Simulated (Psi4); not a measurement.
Input for Psi4:
```
memory 2 GB

molecule mol {
0 2
  O     0.006033    1.399451    0.105213
  C    -0.010526    0.017375    0.172694
  H     0.916916    1.708660    0.146016
  C    -1.341028   -0.598369   -0.069271
  C     1.245830   -0.727813   -0.109824
  H    -1.499287   -0.833974   -1.129629
  H     1.488778   -0.745192   -1.182505
  H    -2.119394    0.093631    0.240890
  H     2.093956   -0.279398    0.411106
  H    -1.439535   -1.527007    0.491629
  H     1.144644   -1.759483    0.219189
}

set basis 6-31g*
set reference uks

energy('r2scan')
print_variables()
```

What does this run give for the number of basis functions, <S^2>?


```json
{
 "number_of_basis_functions": "74",
 "<S^2>": "0.756"
}
```

These values belong to the state on which the SCF converged, which isn't shown to be the lowest.

Roughly what does it cost on one core?

about 40 core-seconds (a rough figure).
